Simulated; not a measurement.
Species: neutral nitrogen. Configuration: 1s1.75 2s2 2p3 3p0.25 (fractional occupations, a model configuration).

Calculated with a radial shooting solver on a logarithmic mesh with Libxc functionals: non-relativistic Kohn-Sham, PBE, spin-polarised, spherical densities, point nucleus; open shells are filled with parallel spins first.

Energy parts (hartree):
| part | energy |
|---|---|
| total | -50.96218 |
| kinetic | 50.81485 |
| electron-nucleus | -119.70721 |
| Hartree | 24.21658 |
| exchange-correlation | -6.28640 |

Orbitals (lengths in bohr, moments of r in powers of bohr; r(max) is where P^2 peaks):
orbital  occ.  eigenvalue (hartree)  r(max)    <r^4>
1s up       1             -14.81364  0.1472  0.01276
1s down  0.75             -14.55509  0.1474  0.01279
2s up       1              -0.85500  0.9791    7.051
2s down     1              -0.66927   1.004    9.138
2p up       3              -0.42555  0.9047    12.57
3p up    0.25              -0.02157   9.369    31440

The highest occupied level is 3p up at -0.587 eV. The electron density at the nucleus is 186.7 e/bohr^3. Summed over all electrons, <r^2> = 45.06 bohr^2, which gives a Langevin (diamagnetic) susceptibility term of -35.7 x 10^-6 cm^3/mol. The spin density at the nucleus is 25.85 e/bohr^3 (1s 25.30, 2s 0.55), a Fermi contact field of 1.36e+03 T.

Empty levels of this run are not shown, since the potential may be unsettled where no density lies.

The calculation behind this took 0.18 s of wall time on one thread (processor not recorded).
